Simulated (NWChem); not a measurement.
```
          SMILES    formula  geometry optimised at
-  -------------  ---------  ---------------------
A  F[SiH](C=C)Cl  C2H4ClFSi          PBE0/def2-SVP
B  C[SiH2][AsH2]    CH7AsSi          PBE0/def2-SVP
C      C=COB(N)F   C2H5BFNO          PBE0/def2-SVP
D   [Cl][Ca][SH]     CaHSCl          PBE0/def2-SVP
```

Problem. Rank by dipole moment, lowest first, as NWChem gives it at B3LYP/cc-pVDZ. Flexible species stand in one conformer each, which need not be the lowest.

Solution. B (1.27 D), D (2.11 D), A (2.50 D), C (3.06 D)
